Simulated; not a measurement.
`BC[SiH](N)Cl` → `NBC[SiH2]Cl`  (isomerisation)

Program: an electronic-structure code. Geometries: PBE0-D4/def2-TZVP. ΔE: electronic, gas phase. CBS: MP2 limit from def2 TZ/QZ plus the TZ coupled-cluster correction, frozen cores. Functionals use def2-TZVPP. One conformer a species, not always the lowest.

```json
{"level": "PBE", "ΔE (kJ/mol)": "-85.2"}
{"level": "MP2/def2-TZVPP", "ΔE (kJ/mol)": "-74.8"}
```

(1) What does CCSD(T)/CBS give? (An estimate is asked.)

Largest T1 diagnostic among the species: 0.011.

## Answers

(1) The calculation gave: -74.6 kJ/mol. The listed levels differ from it by -10.6, -0.2 kJ/mol.

From PBE to PBE0 (25 % exact exchange), in def2-TZVPP and without D4, ΔE moves by +3.5 kJ/mol. In def2-TZVPP, CCSD(T) changes the Hartree–Fock value by −8.0 kJ/mol (the triples alone add −1.3 kJ/mol) and MP2 changes it by −5.7 kJ/mol.

CCSD(T)/CBS has its own doubt, a few kJ/mol and more with outer-core shells, so smaller differences from it don't rank the levels.

Wall times of runs on species here (12 atoms): PBE0-D4/def2-TZVPP single point (2 runs), 3.2 to 3.5 s each; CCSD(T)/def2-TZVPP single point (2 runs), 2.8 to 2.9 min each. They ran on 4 threads of Arm Neoverse V1 or Arm Neoverse V2. The hosts were shared with other jobs. The program was a development build.
